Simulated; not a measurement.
Results at the PBE0-D4/def2-TZVP geometry: HOMO energy (B3LYP/def2-TZVPP) -7.74 eV; HOMO energy (PBE/def2-TZVPP) -6.78 eV; size of the dipole moment (B3LYP/def2-TZVPP) 2.89 D.

Each molecule was computed in one conformer, which needn't be the lowest.

(1) Which molecule gave them?
A. `C=C1[SiH2][Se]1`
B. `CCC(C)Cl`
C. `C[SiH2][SnH2][F]`
D. `CC(C)=CN`

Answers

(1) C. The others give `C=C1[SiH2][Se]1`: -6.23, -5.47, 1.42; `CCC(C)Cl`: -7.97, -6.82, 2.08; `CC(C)=CN`: -5.33, -4.41, 1.20.

B3LYP here is the variant with VWN-RPA as its local correlation; programs differ in this.

Wall times of runs on species here: PBE0-D4/def2-TZVP vibrational analysis (2 runs), 3.1 to 3.5 min each. They ran on 2 to 4 threads of Arm Neoverse V1 or Arm Neoverse V2. Shared hosts; development build.
